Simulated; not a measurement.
Several starts with the same atoms were relaxed. F2H4O2Si2. Multiplicity 1 throughout.

Level of theory: PBE0/def2-TZVP, restricted.

|  | start | first stationary point | final structure | point group | ΔE (kcal/mol) |
|---|---|---|---|---|---|
| A | O[Si](F)(F)O[SiH3] | very flat minimum | same bonds | Cs | 0.0 |
| B | O[Si@H](F)[Si@@H](O)F | minimum | same bonds | C1 | 36.4 |
| C | O[Si](O)(F)[SiH2]F | minimum | same bonds | C1 | 33.7 |
| D | O[SiH2][Si](O)(F)F | minimum | same bonds | C1 | 33.0 |
| E | O[SiH2]O[SiH](F)F | very flat minimum | same bonds | C1 | 0.9 |

ΔE is the electronic energy of the final structure above the lowest one found. Bonds are judged by distance (1.2 times the sum of covalent radii, 1.32 for bridging hydrogen, 1.5 where pieces are held stiffly; atoms across a flat four-ring of two O, N, S or halogen bridges, and doubly bridged s-block atoms, are not joined). A few starts can't show that the lowest structure is among them. Each isomer stands in the conformation that its start led to.
